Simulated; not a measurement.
A geometry optimisation was started from the structure below. CH4B2, drawn as [B]BC.

```xyz
7

B      0.8590    -0.0984     0.0093
B      1.7632     1.2893     0.0817
C     -0.7264    -0.0230    -0.0123
H      1.4012    -1.1475    -0.0263
H     -1.0612     0.5522    -0.9003
H     -1.1463    -1.0488    -0.0619
H     -1.0895     0.4762     0.9100
```
Charge 0, spin multiplicity 1.

Task: Does this structure survive relaxation with PBE/def2-TZVP, restricted as run, and what comes out?

Result: After 5 energy evaluations the energy has fallen by 13.47 kJ/mol and the intended bonds are there. The end point (Cs): first-order saddle, 205i cm⁻¹. The lowest imaginary mode moves mainly H4, H7, H5. The symmetry of the start probably held the run here.
Pushed off the saddle, the structure relaxes by a further 1.87 kJ/mol and now the bonds are those of the previous point (now against before: another conformation, B–B–C–H torsions 18/96/151° against 56/180°). The end point (C1): minimum.

Final geometry:
```xyz
7

B      0.8441    -0.0885    -0.0675
B      1.8136     1.3175     0.3761
C     -0.7071    -0.0494     0.0246
H      1.3815    -1.0960    -0.4696
H     -0.9873     0.1984    -1.0265
H     -1.1945    -1.0140     0.2273
H     -1.1458     0.7442     0.6460
```

Another start of this set ends 399.3 kJ/mol lower at this level (bonds 1 B–B, 2 B–C, 4 B–H, 1 C–H; C2v). Bonds are judged by distance (1.2 times the sum of covalent radii, 1.32 for bridging hydrogen, 1.5 where pieces are held stiffly; atoms across a flat four-ring of two O, N, S or halogen bridges, and doubly bridged s-block atoms, are not joined).
